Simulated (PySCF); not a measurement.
[Ru(NCS)6]3- holds Ru(III), d5, at total charge -3. The structure is a PBE0-D3(BJ)/def2-SVP, IEF-PCM water geometry optimised for multiplicity 2; coordination octahedral, point group C1, metal–donor distances 1.99–2.02 Å.

The d shell alone is too small an active space for [Ru(NCS)6]3- (an active orbital has only 0.62 squared overlap with the free ion's shell): its levels, fitted parameters, g values and moments show what this model gives and aren't sound predictions.

```
19

Ru    0.0000    0.0000    0.0000
N     0.0038    1.9886    0.0011
C     0.0294    3.1663    0.0155
S     0.0621    4.7859    0.0326
N     0.0013   -1.9882    0.0019
C     0.0040   -3.1662    0.0120
S     0.0075   -4.7861    0.0243
N     0.0020   -0.0026    2.0196
C     0.0224   -0.0390    3.1932
S     0.0478   -0.0843    4.8238
N     0.0027   -0.0018   -2.0195
C     0.0244    0.0016   -3.1936
S     0.0516    0.0055   -4.8247
N     1.9882    0.0020   -0.0019
C     3.1661    0.0166   -0.0147
S     4.7859    0.0353   -0.0305
N    -1.9886   -0.0005   -0.0013
C    -3.1666   -0.0081   -0.0062
S    -4.7865   -0.0180   -0.0123
```

Method (PySCF 2.14, density fitting): CASSCF(5,5) with orbitals averaged over all microstates of the shell, strongly contracted NEVPT2 on the averaged canonical orbitals; basis x2c-TZVPall on the metal, x2c-SVPall elsewhere; spin-free X2C; IEF-PCM water; spin-orbit coupling by state interaction with the mean-field operator over all roots.

Task: Which term lies lowest, and with what spin?

Result: 2T2g-like (S = 1/2, orbital degeneracy 1), with 5.0 electrons in the lower (t2g-type) set and 0.0 in the upper (eg-type) set, by NEVPT2.

Task: Where do the spin-allowed transitions within the shell lie?

Result: By NEVPT2, the lowest six: 2T2g-like at 326 cm⁻¹; 2T1g-like at 32214 cm⁻¹ (310 nm); 2T1g-like at 33215 cm⁻¹ (301 nm); 2A2g-like at 33273 cm⁻¹ (301 nm); 2T2g-like at 34278 cm⁻¹ (292 nm); 2T2g-like at 35378 cm⁻¹ (283 nm). The strongest, at 33215 cm⁻¹, has f = 1.1e-05.

Task: Which is the lowest state of another spin?

Result: 4T1g-like at 23586 cm⁻¹ by NEVPT2; CASSCF alone puts it at 18850 cm⁻¹ above the same ground state.

Task: Give the fitted ligand-field and repulsion parameters.

Result: At CASSCF level (the NEVPT2 levels don't fit a ligand-field model well): orbital energies 0, 2, 296, 32346, 34520 cm⁻¹; 10Dq = 33334 cm⁻¹ (difference of the means of the two sets); B = 694 cm⁻¹; C = 2775 cm⁻¹; B over its free-ion value at the same level 0.761; rms of the fit 324 cm⁻¹; ζ = 1015 cm⁻¹ (free ion 1163).

Task: What are the magnetic parameters?

Result: Degenerate or low-lying orbital states mix with the ground state, so no spin-only Hamiltonian applies. The lowest spin-orbit level is 2-fold, effective g = 1.49, 2.31, 2.31; the next lies at 1639.3 cm⁻¹. μeff is 2.18 μB at 300 K and 1.81 μB at 10 K; the spin-only value is 1.73 μB.

NEVPT2 lifts 2T1g-like from 28560 to 32214 cm⁻¹; on the d shell alone it tends to overshoot states that fill the eg-type orbitals. NEVPT2 on the d shell alone tends to put d–d bands too high for such charged or covalently bound ions. Gaps between spin states lean to high spin in this active space.

The job took 3.6 min on one thread of Arm Neoverse V2 (shared host), with 339 basis functions and a peak of 1.2 GiB, launched as `OMP_NUM_THREADS=1 python lf_run.py task.json out`.
